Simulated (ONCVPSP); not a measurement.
**Pseudopotential generation for thorium (Th): ONCV, PBE, scalar-relativistic.**

ONCVPSP 4.0.1 input, shortened (lines: element, Z, core and valence counts, functional; n l f; lmax; l rc ep ncon nbas qcut; lloc lpopt rc5 dvloc0; l nproj debl; icmod fcfact rcfact), PBE, scalar-relativistic:

```
  Th 90.00   14    4        4      upf
    1    0    2.00
    2    0    2.00
    2    1    6.00
    3    0    2.00
    3    1    6.00
    3    2   10.00
    4    0    2.00
    4    1    6.00
    4    2   10.00
    4    3   14.00
    5    0    2.00
    5    1    6.00
    5    2   10.00
    6    0    2.00
    6    1    6.00
    6    2    2.00
    7    0    1.50
    7    1    0.50
    3
    0    3.35    0.00    4    8    1.80
    1    2.60    0.00    3    6    5.10
    2    4.00    0.00    4    9    3.20
    3    4.20    0.02    4    7    2.70
    4    5    1.85    0.00
    0    2    2.00
    1    2    3.30
    2    1    0.40
    3    2    1.50
    3    5.00    1.40
```

In the f channel the program set the typed energies aside and used -0.164, 1.336 Ha.

All-electron outer shells of the reference configuration (PBE, scalar-relativistic, ld1.x):

| shell | level (eV) | outermost node (bohr) | outermost maximum (bohr) |
| --- | --- | --- | --- |
| 6s | -46.57 | 0.81 | 1.42 |
| 6p | -24.00 | 0.93 | 1.67 |
| 7s | -4.83 | 1.82 | 3.49 |
| 6d | -3.62 | 1.12 | 2.40 |
| 7p | -1.57 | 2.27 | 4.83 |

What the tests gave:

* Cutoffs needed: 8.0 Ha and 10 Ha (the cutoffs (Ha) at which the residual kinetic energy of the hardest occupied pseudo-wave falls to 1 and 0.1 mHa per electron)
* Ghost test: ghosts flagged at negative energy: s at -57.3 eV (a further GHOST(-) flag falls on a real empty level of the atom); GHOST(+) flagged for f at 45.6 eV, s at 54.5 eV, p at 99.3 eV; a true bound ghost makes a file unfit for plane-wave use
* Largest excitation error: -19 meV (all-electron minus pseudo) for 6p6 6d2 7s0 7p0, out of 4 test configurations
* rms error of d²Exc/dni dnj: 1.94 mHa without and 0.60 mHa with the model core

Generation and tests took about 4.9 s on one core of a shared server CPU.
